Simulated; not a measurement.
A set of 12 reactions (group exchange), with CCSD(T)/CBS values in kJ/mol:

| reaction | ΔE |
| --- | --- |
| `C=C[Se][Si](F)(F)F` + `C=CCC` → `C=CC[Se]C=C` + `C[Si](F)(F)F` | 24.6 |
| `CN(C)B[SiH3]` + `BF` → `FBB[SiH3]` + `CNC` | 179.5 |
| `BB1CO1` + `BC=C` → `B/C=C/B` + `B1CO1` | -14.6 |
| `[NH2][GeH2][CH2]Cl` + `C=O` → `O=CCCl` + `[NH2][GeH3]` | 3.3 |
| `C[O][Al]([F])[Br]` + `CCCNC` → `C[NH][Al]([F])[Br]` + `CCCOC` | 43.0 |
| `BB[SiH2]F` + `[SiH3][SiH2][SiH3]` → `B[SiH2][SiH2][SiH3]` + `B[SiH2]F` | 29.2 |
| `C=CS[Si](O)(O)O` + `C[SiH2]O` → `O[SiH2]C[Si](O)(O)O` + `C=CS` | 32.6 |
| `S=C[CH2][GeH3]` + `[NH2][GeH3]` → `[NH2][GeH2][CH]=S` + `[CH3][GeH3]` | -6.9 |
| `C#C[O][AlH][CH3]` + `[CH3][SnH2][F]` → `C#[C][SnH]([CH3])[F]` + `[CH3][AlH][OH]` | -108.8 |
| `C[CH2][Mg][CH2]C` + `N[SiH2][SiH3]` → `CC[SiH](N)[SiH3]` + `C[CH2][MgH]` | -24.3 |
| `F[SiH](Cl)[O][GeH3]` + `CC(O)(F)F` → `O[SiH](F)[O][GeH3]` + `CC(F)(F)Cl` | 30.1 |
| `F[SiH2]O[SiH](F)F` + CH₄ → `C[SiH](F)F` + `O[SiH2]F` | 131.1 |

Program: an electronic-structure code. Geometries: PBE0-D4/def2-TZVP. ΔE: electronic, gas phase. CCSD(T)/CBS is the MP2 limit (def2-TZVPP, def2-QZVPP) plus CCSD(T) − MP2 in def2-TZVPP, frozen cores. This one scheme is used for every species. DFT in def2-TZVPP. B3LYP here is the variant with VWN-RPA as its local correlation; programs differ in this. Elements past krypton have def2 core potentials. For Br, Ge, Mg, Se, Sn outer-core shells are correlated without core-valence functions, which leaves a few kJ/mol of doubt a bond. Scalar relativity is left out up to krypton. Each species was taken in one conformer, which may not be the lowest.

Problem. Give the mean, mean absolute and largest difference (level minus CCSD(T)/CBS, kJ/mol) for: r2SCAN-D4, B3LYP-D4, ωB97X-V, ωB97M-V, B2PLYP, PBE, r2SCAN, PBE0, B3LYP, HF/def2-TZVPP, SCS-MP2/def2-TZVPP, SCS-MP2/def2-QZVPP, HF/CBS(def2), CCSD/CBS(def2). (Best estimate.)

Solution. Computed: 
```tsv
level	mean	mean absolute	largest
r2SCAN-D4	2.0	7.9	25.7
B3LYP-D4	2.5	5.9	27.0
ωB97X-V	0.8	6.6	21.6
ωB97M-V	0.7	5.1	17.2
B2PLYP	1.0	3.3	14.4
PBE	1.4	10.3	33.3
r2SCAN	1.9	8.0	25.7
PBE0	1.5	9.1	30.1
B3LYP	1.6	6.9	27.6
HF/def2-TZVPP	1.7	9.4	-21.6
SCS-MP2/def2-TZVPP	-0.4	2.3	6.3
SCS-MP2/def2-QZVPP	0.0	2.2	-4.8
HF/CBS(def2)	1.9	9.7	-21.5
CCSD/CBS(def2)	0.1	1.5	-5.7
```

The largest T1 diagnostic in the set is 0.016, for `BB1CO1` (customary mark 0.02).

CCSD(T)/CBS is a level of theory with its own doubt, and the functionals carry their triple-zeta basis error, so these figures describe this set and don't rank the functionals.

Wall-clock times of runs on species here (4 to 16 atoms): PBE0-D4/def2-TZVPP single point (47 runs), 0.25 to 10 s each on 2 to 4 threads, plus one NVIDIA H100 GPU for 6 of the runs; wB97X-V/def2-TZVPP single point (47 runs), 0.75 to 15 s each on 2 to 4 threads, plus one NVIDIA H100 GPU for 6 of the runs; MP2/def2-QZVPP single point (40 runs), 4.6 to 40 s each on 2 to 4 threads, plus one NVIDIA H100 GPU for 6 of the runs; PBE0-D4/def2-TZVP vibrational analysis (39 runs), 1.7 s to 3.7 min each on 2 to 4 threads, plus one NVIDIA H100 GPU for 2 of the runs. They ran on various AMD EPYC, Arm Neoverse and Intel Xeon processors (where recorded). Some hosts and some GPUs were shared, and the program was a development build.
